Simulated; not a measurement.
Values are calculated unless marked as measured or tabulated.
Pu+, configuration [Xe] 4f14 5d10 5f6 6s1 6p6 7s1 7p1 (not the ground configuration). Code: a radial shooting solver on a logarithmic mesh with Libxc functionals. Model: scalar-relativistic Kohn-Sham, XLYP, spin-unpolarised, spherical densities, finite nucleus; Fermi nuclear charge, rms radius 5.8948 fm.

Normalised radial functions P(r) = r R(r), r in bohr:

r,7s
0.0007404,0.0221
0.0008689,0.0245
0.00102,0.0270
0.001206,0.0299
0.001416,0.0327
0.001661,0.0357
0.001965,0.0388
0.002306,0.0417
0.002706,0.0445
0.003176,0.0470
0.003756,0.0490
0.004408,0.0501
0.005173,0.0502
0.00612,0.0488
0.007181,0.0455
0.008427,0.0401
0.009969,0.0317
0.0117,0.0209
0.01373,0.0073
0.01624,-0.0097
0.01906,-0.0275
0.02236,-0.0454
0.02646,-0.0619
0.03105,-0.0724
0.03643,-0.0746
0.0431,-0.0648
0.05058,-0.0420
0.05935,-0.0073
0.07021,0.0368
0.08239,0.0767
0.09669,0.1020
0.1135,0.1007
0.1342,0.0634
0.1575,-0.0017
0.1848,-0.0769
0.2187,-0.1351
0.2566,-0.1407
0.3011,-0.0840
0.3562,0.0272
0.418,0.1395
0.4905,0.2045
0.5803,0.1794
0.6809,0.0633
0.7991,-0.1025
0.9453,-0.2580
1.109,-0.3227
1.302,-0.2723
1.54,-0.1037
1.807,0.1230
2.121,0.3536
2.509,0.5392
2.944,0.6251
3.455,0.6144
4.054,0.5251
4.796,0.3847
5.628,0.2472
6.604,0.1362
7.813,0.0608
9.168,0.0231
10.76,0.0069
12.73,0.0015
14.94,0.0002

7s: eigenvalue -11.052 eV, 6 radial nodes at r = 0.0148, 0.0611, 0.157, 0.343, 0.726, 1.66 bohr, <r> = 3.51 bohr, 90 % of the charge inside 5.04 bohr.

Timing: the calculation behind this took 0.22 s of wall time on one thread (processor not recorded).
